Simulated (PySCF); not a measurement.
Someone meant to run PySCF with frozen-core DF-MP2/def2-SVP on CHO2, charge -1, singlet, geometry from GFN2-xTB.

Input for PySCF:
```python
from pyscf import gto, scf, mp

mol = gto.Mole()
mol.atom = '''
    O    -1.039992   -0.467751   -0.004050
    C    -0.071581    0.290264    0.001513
    O     1.138232    0.069379    0.001973
    H    -0.356441    1.445390    0.007536
'''
mol.basis = 'def2-svp'
mol.charge = -1
mol.spin = 0
mol.verbose = 3
mol.build()

mf = scf.RHF(mol)
mf = mf.density_fit(auxbasis='def2-universal-jkfit')
mf.kernel()

pt = mp.MP2(mf)
pt.kernel(3)
print('E(MP2) = %.10f' % pt.e_tot)
```

What the program printed (banner, timings and long lists left out):

```
converged SCF energy = -188.036026520101
E(DFRMP2) = -188.539385651898  E_corr = -0.503359131797743
E(SCS-DFRMP2) = -188.52072214874  E_corr = -0.484695628639588
E(MP2) = -188.5393856519
```

Problem. Why isn't this the intended calculation, and what should change?

Solution. The core count was passed to kernel() in place of the constructor, so no orbitals were frozen and all electrons were correlated. The run ends without an error, but with the wrong result: -188.53939 Eh against -188.53189 Eh for the correct input (-4.70 kcal/mol). Signs: MP2 correlation energy -0.5034 Eh in place of -0.4959 Eh. Mend: mp.MP2(mf, frozen=3).
```diff
-pt = mp.MP2(mf)
-pt.kernel(3)
+pt = mp.MP2(mf, frozen=3)
+pt.kernel()
 print('E(MP2) = %.10f' % pt.e_tot)
```
